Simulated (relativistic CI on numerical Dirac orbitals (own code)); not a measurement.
## Radial parameters of Og99+

Calculated at this level of theory: Dirac-Coulomb-Breit CI, separate exchange-only KLI orbitals for each configuration, a model potential for QED, unscaled Slater integrals (own radial code, finite nucleus).

Slater integrals F^k, G^k are unscaled and averaged over j, outside the closed core [Ne]; ζ comes from projecting the Hamiltonian with its Breit term on Σ l·s of the shell.

- 3s²3p⁶3d: ζ(3d) = 2.1394e+06 cm⁻¹; <r>(3d) = 0.09396, <r^2>(3d) = 0.01022 (bohr units).
- 3s²3p⁵3d²: ζ(3p) = 2.1377e+07, F^2(3d,3d) = 1.0842e+06, F^4(3d,3d) = 700230, F^2(3p,3d) = 953370, G^1(3p,3d) = 1.0179e+06, G^3(3p,3d) = 672420, ζ(3d) = 2.1321e+06 cm⁻¹; <r>(3p) = 0.09987, <r^2>(3p) = 0.01182, <r>(3d) = 0.09398, <r^2>(3d) = 0.01023 (bohr units).
- 3s3p⁶3d²: F^2(3d,3d) = 1.0843e+06, F^4(3d,3d) = 700260, G^2(3s,3d) = 897150, ζ(3d) = 2.1402e+06 cm⁻¹; <r>(3s) = 0.09302, <r^2>(3s) = 0.01007, <r>(3d) = 0.09397, <r^2>(3d) = 0.01023 (bohr units).

Question: Give the Racah parameters of the d shell in 3s²3p⁵3d².

Answer: B = F²/49 − 5F⁴/441 = 14188 cm⁻¹ and C = 35F⁴/441 = 55574 cm⁻¹.

Averages of the first 10 configurations, taken without configuration mixing, which lowers the lowest level and can move excited configurations by several eV; other configurations of the list can lie among them:

```csv
Configuration,Parity,States,Average energy above the lowest level (eV)
3s²3p⁶3d,even,10,400.2
3s²3p⁵3d²,odd,270,2623.4
3s3p⁶3d²,even,90,5702.3
3s²3p⁶4s,even,2,5660.0
3s²3p⁶4p,odd,6,6856.4
3s²3p⁶4d,even,10,7753.6
3s²3p⁵3d4s,odd,120,7868.6
3s²3p⁶4f,odd,14,8099.3
3s²3p⁵3d4p,even,360,9065.7
3p⁶3d³,even,120,11027.7
```

The calculation behind this took 0.95 s on one thread of Arm Neoverse N1. The host was shared, so the time is rough.
